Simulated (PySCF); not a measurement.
Gas-phase reaction: InCl3 + Br2 + 2 H ⇌ InH2Cl + 2 BrCl, at 1400 K and a standard pressure of 1 bar. Level: PBE0/def2-SVP†.

Method: PySCF energies plus ideal-gas RRHO corrections (1 bar). † marks an energy on the PBE0/def2-TZVP geometry and frequencies. Open shells (unrestricted): H (multiplicity 2); the rest are closed-shell singlets. In: scalar-relativistic def2 core potential, no spin-orbit coupling. Br: all electrons, no relativistic terms. InH2Cl: computed as isolated molecules; such fragments, hydroxides, amides, oligomers or adducts are transient or little studied in the gas. The harmonic model lacks anharmonicity and excited electronic states, which grow with temperature; levels with a mode under 35 cm⁻¹ are left out. Soft modes under 120 cm⁻¹ make the harmonic entropy rough for InCl3.

| species | E (Ha) | H(1400 K) − E (kJ/mol) | S°(1400 K) (J/mol/K) |
|---|---|---|---|
| InCl3 | -1569.99343 | 116.9 | 466.2 |
| Br2 | -5147.07779 | 52.5 | 302.2 |
| H | -0.50034 | 29.1 | 146.9 |
| InH2Cl | -651.25490 | 124.1 | 381.0 |
| BrCl | -3033.42024 | 52.6 | 296.1 |
E: electronic energy; H − E holds the zero-point and thermal terms. 1 Ha = 2625.5 kJ/mol.

Q: Work out ΔH°, ΔS°, ΔG° and log10 K from these numbers.

A: 1. ΔE = 1×(-651.25490) + 2×(-3033.42024) − 1×(-1569.99343) − 1×(-5147.07779) − 2×(-0.50034) = -0.02348 Ha = -61.6 kJ.
2. Δ(H − E) = 1×(124.1) + 2×(52.6) − 1×(116.9) − 1×(52.5) − 2×(29.1) = 1.7 kJ, so ΔH° = -59.9 kJ.
3. ΔS° = 1×(381.0) + 2×(296.1) − 1×(466.2) − 1×(302.2) − 2×(146.9) = -89.0 J/K; the number of gas molecules changes by -1.
4. ΔG° = ΔH° − TΔS° = -59.9 − 1400×(-89.0)/1000 = 64.7 kJ.
5. log10 K = −ΔG°/(RT ln 10) = -2.41, with RT ln 10 = 26.80 kJ/mol; at standard pressures the reactants are favoured.
6. A shift of 10 kJ in ΔE would move log10 K by 0.37 here.
7. Lowering the total pressure from 1 bar to 0.01 bar multiplies the mole-fraction quotient K_x = K (p/p°)^(−Δn) by 10^-2, which pushes the balance towards the reactants.
For scale, ΔH°(298 K) is -42 kJ at this level, -76 kJ at ωB97M-V/def2-TZVP†, and runs from -203 to 55 kJ over the 18 levels computed.
